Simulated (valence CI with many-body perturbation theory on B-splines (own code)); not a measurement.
## Cn XXX: E2, E3, M1 decay

Method: relativistic CI+MBPT: five valence electrons over a frozen Dirac-Fock core [Xe] 4f14 5d10, a basis of 7 s, 7 p, 7 d, 7 f, 4 g, 2 h functions for each j, with the one-electron correlation potential Σ1, the two-electron term Σ2, the three-electron term Σ3, Breit, model QED; selected CI, second order for the rest, scaled by the run's own slope (own B-spline code, finite nucleus).

The last digits are not significant, and no measured levels were compared; by estimate large intervals hold to a few tenths of a per cent, small ones and those within an open d or f shell to about a per cent. Among the levels kept, up to 890 cm⁻¹ of a level comes from second order outside the variational space, and about a tenth of that is noise between levels of different J, which matters for small intervals. The start configuration was taken from a lighter ion of the sequence.

Lines 1 to 50 of 120 in falling wavelength, among levels below 26.722 eV, chosen from the decays that carry over 1 % of a level's rate. Wavelengths and rates use the calculated energies. Electric multipoles are in the length gauge, E1 and E2 with the static RPA response of the core. S is in atomic units (e²a₀⁴ for E2 and M2, e²a₀⁶ for E3), for M1 in squared Bohr magnetons. Weak lines are less certain than strong ones. Lines between different terms over intervals too small for the method are left out, as are lines whose strength nearly cancels. Where a level lies close to another of its J and parity, the split of strength between their lines is uncertain.

Levels are named by their leading jj configuration (3d3/2^4 stands for four electrons in 3d with j = 3/2), which in mixed levels can hold well under half, so a name can repeat and another be missing. Letters in brackets count levels of one name in rising energy.

| λ vac (nm) | Upper | Lower | Type | A (s⁻¹) | S (a.u.) |
| --- | --- | --- | --- | --- | --- |
| 3121 | (5f5/2^4 5f7/2) J=13/2 | (5f5/2^4 5f7/2) J=11/2 [a] | M1 | 5.53e-01 | 8.73e+00 |
| 1822 | (5f5/2^4 5f7/2) J=11/2 [a] | (5f5/2^4 5f7/2) J=9/2 [a] | M1 | 3.05e+00 | 8.21e+00 |
| 1563 | (5f5/2^3 5f7/2 6s) J=15/2 [a] | (5f5/2^3 5f7/2 6s) J=13/2 [a] | M1 | 9.04e+00 | 2.05e+01 |
| 1532 | (5f5/2^4 5f7/2) J=1/2 | (5f5/2^4 5f7/2) J=3/2 [a] | M1 | 1.57e+01 | 4.19e+00 |
| 1459 | (5f5/2^3 5f7/2 6s) J=17/2 | (5f5/2^3 5f7/2 6s) J=15/2 [a] | M1 | 7.86e+00 | 1.63e+01 |
| 1240 | (5f5/2^4 5f7/2) J=13/2 | (5f5/2^4 5f7/2) J=15/2 | M1 | 5.38e+00 | 5.32e+00 |
| 985.8 | (5f5/2^4 5f7/2) J=11/2 [a] | (5f5/2^3 6s^2) J=9/2 | M1 | 5.06e+00 | 2.16e+00 |
| 932.7 | (5f5/2^4 5f7/2) J=11/2 [b] | (5f5/2^4 5f7/2) J=9/2 [b] | M1 | 1.51e+01 | 5.45e+00 |
| 807.5 | (5f5/2^3 5f7/2 6s) J=15/2 [b] | (5f5/2^3 5f7/2 6s) J=15/2 [a] | M1 | 1.80e+01 | 5.62e+00 |
| 735.1 | (5f5/2^4 6s) J=9/2 | (5f5/2^4 6s) J=7/2 | M1 | 9.14e+01 | 1.35e+01 |
| 609.0 | (5f5/2^3 6s^2) J=9/2 | (5f5/2^4 5f7/2) J=7/2 [a] | M1 | 1.28e+01 | 1.07e+00 |
| 602.3 | (5f5/2^3 5f7/2 6s) J=13/2 [b] | (5f5/2^3 5f7/2 6s) J=13/2 [a] | M1 | 4.04e+01 | 4.58e+00 |
| 594.8 | (5f5/2^3 5f7/2 6s) J=13/2 [a] | (5f5/2^3 5f7/2 6s) J=11/2 [a] | M1 | 2.00e+02 | 2.19e+01 |
| 532.4 | (5f5/2^3 5f7/2 6s) J=15/2 [b] | (5f5/2^3 5f7/2 6s) J=13/2 [a] | M1 | 3.38e+01 | 3.03e+00 |
| 506.9 | (5f5/2^3 5f7/2 6s) J=11/2 [c] | (5f5/2^3 5f7/2 6s) J=9/2 [b] | M1 | 7.70e+01 | 4.46e+00 |
| 503.0 | (5f5/2^3 5f7/2 6s) J=9/2 [b] | (5f5/2^3 5f7/2 6s) J=9/2 [a] | M1 | 1.01e+02 | 4.75e+00 |
| 474.5 | (5f5/2^4 5f7/2) J=9/2 [a] | (5f5/2^4 5f7/2) J=7/2 [a] | M1 | 2.86e+02 | 1.13e+01 |
| 445.6 | (5f5/2^4 5f7/2) J=11/2 [b] | (5f5/2^4 5f7/2) J=13/2 | M1 | 4.08e+01 | 1.61e+00 |
| 414.9 | (5f5/2^3 5f7/2 6s) J=11/2 [b] | (5f5/2^3 5f7/2 6s) J=9/2 [a] | M1 | 6.49e+01 | 2.06e+00 |
| 384.9 | (5f5/2^3 5f7/2 6s) J=11/2 [b] | (5f5/2^3 5f7/2 6s) J=11/2 [a] | M1 | 4.29e+01 | 1.09e+00 |
| 382.5 | (5f5/2^3 5f7/2 6s) J=9/2 [d] | (5f5/2^3 5f7/2 6s) J=7/2 [b] | M1 | 4.43e+02 | 9.20e+00 |
| 380.9 | (5f5/2^4 5f7/2) J=7/2 [b] | (5f5/2^4 5f7/2) J=5/2 [a] | M1 | 4.39e+02 | 7.20e+00 |
| 321.2 | (5f5/2^4 5f7/2) J=11/2 [b] | (5f5/2^4 5f7/2) J=9/2 [a] | M1 | 1.69e+01 | 2.50e-01 |
| 317.3 | (5f5/2^4 5f7/2) J=7/2 [b] | (5f5/2^4 5f7/2) J=7/2 [a] | M1 | 2.33e+02 | 2.21e+00 |
| 314.1 | (5f5/2^3 5f7/2^2) J=11/2 [a] | (5f5/2^4 5f7/2) J=9/2 [b] | M1 | 9.02e+01 | 1.24e+00 |
| 299.3 | (5f5/2^3 5f7/2 6s) J=13/2 [b] | (5f5/2^3 5f7/2 6s) J=11/2 [a] | M1 | 3.50e+02 | 4.87e+00 |
| 279.4 | (5f5/2^4 5f7/2) J=11/2 [b] | (5f5/2^3 6s^2) J=9/2 | M1 | 1.05e+02 | 1.02e+00 |
| 254.3 | (5f5/2^4 5f7/2) J=5/2 [b] | (5f5/2^4 5f7/2) J=3/2 [a] | M1 | 4.11e+02 | 1.50e+00 |
| 252.5 | (5f5/2^3 5f7/2 6s) J=11/2 [c] | (5f5/2^3 5f7/2 6s) J=9/2 [a] | M1 | 2.60e+02 | 1.86e+00 |
| 244.1 | (5f5/2^4 6s) J=1/2 | (5f5/2^4 6s) J=5/2 | E2 | 7.17e-01 | 1.11e-01 |
| 241.3 | (5f5/2^2 5f7/2^2 6s) J=13/2 [a] | (5f5/2^3 5f7/2 6s) J=11/2 [b] | M1 | 2.42e+02 | 1.76e+00 |
| 241.0 | (5f5/2^4 5f7/2) J=9/2 [b] | (5f5/2^4 5f7/2) J=7/2 [a] | M1 | 2.24e+02 | 1.16e+00 |
| 239.9 | (5f5/2^3 5f7/2 6s) J=1/2 [a] | (5f5/2^4 6s) J=3/2 | M1 | 2.01e+03 | 2.06e+00 |
| 239.5 | (5f5/2^4 5f7/2) J=3/2 [b] | (5f5/2^4 5f7/2) J=1/2 | M1 | 3.81e+01 | 7.76e-02 |
| 237.7 | (5f5/2^4 5f7/2) J=7/2 [c] | (5f5/2^4 5f7/2) J=5/2 [b] | M1 | 2.35e+02 | 9.35e-01 |
| 236.8 | (5f5/2^3 5f7/2 6s) J=9/2 [e] | (5f5/2^3 5f7/2 6s) J=7/2 [b] | M1 | 6.51e+02 | 3.21e+00 |
| 235.6 | (5f5/2^4 5f7/2) J=5/2 [b] | (5f5/2^4 5f7/2) J=5/2 [a] | M1 | 1.51e+02 | 4.38e-01 |
| 234.0 | (5f5/2^3 5f7/2 6s) J=3/2 [a] | (5f5/2^4 6s) J=5/2 | M1 | 3.52e+02 | 6.68e-01 |
| 228.8 | (5f5/2^3 5f7/2 6s) J=3/2 [d] | (5f5/2^4 6s) J=1/2 | M1 | 2.47e+03 | 4.38e+00 |
| 227.1 | (5f5/2^3 5f7/2^2) J=15/2 [a] | (5f5/2^4 5f7/2) J=13/2 | M1 | 5.71e+02 | 3.97e+00 |
| 224.4 | (5f5/2^3 5f7/2^2) J=7/2 [a] | (5f5/2^4 5f7/2) J=7/2 [b] | M1 | 9.70e+02 | 3.25e+00 |
| 223.9 | (5f5/2^3 5f7/2 6s) J=11/2 [a] | (5f5/2^4 6s) J=9/2 | M1 | 4.34e+03 | 2.17e+01 |
| 220.2 | (5f5/2^3 5f7/2^2) J=9/2 [b] | (5f5/2^4 5f7/2) J=9/2 [b] | M1 | 1.47e+03 | 5.82e+00 |
| 220.1 | (5f5/2^3 5f7/2^2) J=9/2 [a] | (5f5/2^4 5f7/2) J=9/2 [a] | M1 | 7.89e+02 | 3.12e+00 |
| 218.9 | (5f5/2^4 5f7/2) J=15/2 | (5f5/2^4 6s) J=9/2 | E3 | 1.79e-08 | 2.20e-01 |
| 218.6 | (5f5/2^3 5f7/2 6s) J=5/2 [a] | (5f5/2^4 6s) J=5/2 | M1 | 3.61e+02 | 8.38e-01 |
| 218.4 | (5f5/2^4 6s) J=1/2 | (5f5/2^4 6s) J=3/2 | E2 | 9.14e-01 | 8.10e-02 |
| 214.9 | (5f5/2^3 5f7/2 6s) J=9/2 [a] | (5f5/2^4 6s) J=9/2 | M1 | 3.25e+02 | 1.20e+00 |
| 213.8 | (5f5/2^3 5f7/2^2) J=11/2 [a] | (5f5/2^4 5f7/2) J=11/2 [a] | M1 | 1.75e+03 | 7.62e+00 |
| 212.7 | (5f5/2^3 5f7/2^2) J=13/2 [a] | (5f5/2^4 5f7/2) J=13/2 | M1 | 2.68e+03 | 1.34e+01 |

The calculation behind this took 22 min of wall time on one thread of Intel Xeon at 2.3 GHz. The host was shared with other jobs.
